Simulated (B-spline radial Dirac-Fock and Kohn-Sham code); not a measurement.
**Internal conversion coefficients of Md at 1950 keV**

Z = 101 (mendelevium), transition energy 1950 keV. Calculated with a B-spline atomic structure program, using a Dirac-Hartree-Slater potential of the neutral atom with a Latter tail (no hole, which puts coefficients of high multipoles low close above an edge), finite nucleus with surface currents. Subshells that would emit electrons below 1 keV are left out, and so is internal pair formation.

Input of the calculation (task.json; shells as n, l, electrons):

```json
{"items": [{
  "Z": 101,
  "q": 0,
  "cfg": [[1, 0, 2], [2, 0, 2], [2, 1, 6], [3, 0, 2], [3, 1, 6], [3, 2, 10], [4, 0, 2], [4, 1, 6], [4, 2, 10], [4, 3, 14], [5, 0, 2], [5, 1, 6], [5, 2, 10], [5, 3, 13], [6, 0, 2], [6, 1, 6], [7, 0, 2]],
  "A": 258,
  "rrms": 5.8921,
  "do": "conversion",
  "gamma": [1950.0],
  "edges": {"K": 146296.23, "L1": 28437.21, "L2": 27598.54, "L3": 21384.14, "M1": 7411.95, "M2": 7010.18, "M3": 5539.54, "M4": 4897.56, "M5": 4616.05, "N1": 1997.14, "N2": 1806.61, "N3": 1403.39, "N4": 1099.73, "N5": 1028.1, "N6": 626.54, "N7": 606.32, "O1": 463.79, "O2": 383.57, "O3": 277.52, "O4": 159.09, "O5": 143.33, "P1": 66.32}
}]}
```

Run with: `python xray2_run.py task.json out`

```
subshell  electron energy (keV)        E1        E2        E5        M4        M5
       K                1803.70   0.00144   0.00414    0.0218    0.0519    0.0710
      L1                1921.56  0.000229  0.000732   0.00534    0.0120    0.0180
      L2                1922.40  2.49e-05  0.000189   0.00372   0.00304   0.00537
      L3                1928.62  7.66e-06  1.71e-05  0.000193  0.000384   0.00111
      M1                1942.59  5.42e-05  0.000177   0.00137   0.00303   0.00462
      M2                1942.99  6.74e-06  5.20e-05   0.00106  0.000859   0.00153
      M3                1944.46  2.21e-06  5.02e-06  5.91e-05  0.000120  0.000350
      M4                1945.10  1.16e-08  4.57e-08  2.57e-06  2.47e-06  8.20e-06
      M5                1945.38  2.98e-08  4.31e-08  3.09e-07  2.16e-07  1.00e-06
   total                          0.00179   0.00540    0.0345    0.0729     0.104
```

**Question.** For a pure M5 transition, what fraction of decays emits a photon?

**Answer.** 1/(1 + α) = 0.905 with the total α = 0.104; the total includes the outer subshells that are not listed, and pair formation is not counted.
